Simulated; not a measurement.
`CO[SiH](N)Cl` + `N[SiH](F)[CH2][AlH2]` → `CO[Si@@H](N)[Si@H](N)F` + `[AlH2][CH2]Cl`  (redistribution)

Isolated molecules relaxed with PBE0-D4/def2-TZVP; ΔE leaves out vibrations. CCSD(T)/CBS is the MP2 limit (def2-TZVPP, def2-QZVPP) plus CCSD(T) − MP2 in def2-TZVPP, frozen cores. DFT in def2-TZVPP. Each species was taken in one conformer, which may not be the lowest. Close contacts that the SMILES don't draw, and that count in the energies: Al···F 2.03 Å in `N[SiH](F)[CH2][AlH2]`.

Q: Is it downhill or uphill in electronic energy at CCSD(T)/CBS, and by how much? (An estimate is asked.)

A: the program gave: Uphill: ΔE = +60.3 kcal/mol.

Q: What do these levels give: r2SCAN-D4, PBE0-D4, HF/def2-TZVPP, SCS-MP2/def2-TZVPP, MP2/def2-QZVPP, CCSD/CBS(def2)? (Best estimate.)

A: the program gave: r2SCAN-D4 61.6, PBE0-D4 57.9, HF/def2-TZVPP 59.9, SCS-MP2/def2-TZVPP 61.1, MP2/def2-QZVPP 63.6, CCSD/CBS(def2) 60.3 kcal/mol.

Largest T1 diagnostic among the species: 0.012.

From PBE to PBE0 (25 % exact exchange), in def2-TZVPP and without D4, ΔE moves by +3.0 kcal/mol.

Wall-clock times of runs on species here: PBE0-D4/def2-TZVP vibrational analysis (3 runs), 61 s to 3.7 min each. They ran on 2 to 4 threads of Arm Neoverse V1 (where recorded), plus one NVIDIA H100 GPU for one of the runs. Some shared hosts and GPUs; development build.
